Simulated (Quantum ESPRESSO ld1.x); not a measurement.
Results of a calculation; reference values are marked as such.
Species: the californium ion Cf3+. Configuration: [Rn] 5f8 7f1 (not the ground configuration). Code: ld1.x of Quantum ESPRESSO 7.5. Model: Dirac Kohn-Sham, PBEsol, spin-unpolarised, spherical densities, point nucleus; open shells fill j = l - 1/2 first.

Spin-orbit splittings of the eigenvalues, e(l+1/2) - e(l-1/2), with zeta = 2 splitting/(2l+1) and mean radii in bohr:

shell  occ.  splitting (eV)  zeta (eV)  <r> j=l-1/2  <r> j=l+1/2
2p        6            5271       3514      0.04099      0.05209
3p        6            1235      823.1       0.1250       0.1448
3d       10           240.5      96.20       0.1244       0.1301
4p        6           332.2      221.5       0.2858       0.3241
4d       10           59.52      23.81       0.3183       0.3294
4f       14           16.32      4.661       0.3132       0.3185
5p        6           84.78      56.52       0.6082       0.6885
5d       10           12.65      5.061       0.7551       0.7824
5f        8           1.839     0.5255        1.074        1.100
6p        6           14.84      9.890        1.399        1.616
7f        1         0.04787    0.01368        7.695        7.727

Time and hardware: the calculation behind this took 2.5 s (wall time) on one thread (processor not recorded).
